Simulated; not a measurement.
Species: W+. Configuration: [Xe] 4f14 5d4 6d1 (not the ground configuration).

Calculated with a radial shooting solver on a logarithmic mesh with Libxc functionals: scalar-relativistic Kohn-Sham, SCAN, spin-polarised, spherical densities, finite nucleus; open shells are filled with parallel spins first (spin-orbit coupling, left out, can overturn this in heavy ions); meta-GGA in the generalised Kohn-Sham scheme; Fermi nuclear charge, rms radius 5.3658 fm.

Energy parts (hartree):
part                       energy
total                 -16141.8148
kinetic                17780.7985
electron-nucleus      -39876.7340
Hartree                 6277.9417
exchange-correlation    -323.8211

Orbitals (lengths in bohr, moments of r in powers of bohr; r(max) is where P^2 peaks):
| orbital | occ. | eigenvalue (hartree) | r(max) | <r^2> |
|---|---|---|---|---|
| 1s up | 1 | -2556.704 | 0.01146 | 0.0004631 |
| 1s down | 1 | -2556.704 | 0.01146 | 0.0004631 |
| 2s up | 1 | -442.5893 | 0.06562 | 0.007115 |
| 2s down | 1 | -442.5844 | 0.06562 | 0.007115 |
| 2p up | 3 | -387.0081 | 0.05389 | 0.005891 |
| 2p down | 3 | -387.0034 | 0.05389 | 0.005891 |
| 3s up | 1 | -102.6710 | 0.1850 | 0.04612 |
| 3s down | 1 | -102.6701 | 0.1850 | 0.04612 |
| 3p up | 3 | -86.10667 | 0.1832 | 0.04694 |
| 3p down | 3 | -86.10530 | 0.1832 | 0.04694 |
| 3d up | 5 | -67.02194 | 0.1496 | 0.03903 |
| 3d down | 5 | -67.01813 | 0.1496 | 0.03903 |
| 4s up | 1 | -21.71011 | 0.4208 | 0.2279 |
| 4s down | 1 | -21.70176 | 0.4209 | 0.2278 |
| 4p up | 3 | -16.25149 | 0.4411 | 0.2594 |
| 4p down | 3 | -16.24337 | 0.4412 | 0.2593 |
| 4d up | 5 | -9.30921 | 0.4523 | 0.3031 |
| 4d down | 5 | -9.29913 | 0.4524 | 0.3026 |
| 4f up | 7 | -1.65306 | 0.4294 | 0.4691 |
| 4f down | 7 | -1.63404 | 0.4291 | 0.4571 |
| 5s up | 1 | -3.40788 | 0.9619 | 1.294 |
| 5s down | 1 | -3.32884 | 0.9579 | 1.273 |
| 5p up | 3 | -2.07993 | 1.098 | 1.780 |
| 5p down | 3 | -1.97938 | 1.090 | 1.734 |
| 5d up | 4 | -0.60561 | 1.470 | 4.119 |
| 6d up | 1 | -0.14319 | 5.746 | 46.50 |

The highest occupied level is 6d up at -3.896 eV. The density falls to 0.001 e/bohr^3 at r = 4.12 bohr. The electron density at the nucleus is 1.515e+06 e/bohr^3 (large components only). The spin density at the nucleus is -15.61 e/bohr^3 (1s -0.24, 2s -0.43, 3s 0.33, 4s 1.77, 5s -17.03).

Empty levels of this run are not shown, since the potential may be unsettled where no density lies.

The calculation behind this took 0.27 s (wall time) on one thread (processor not recorded).
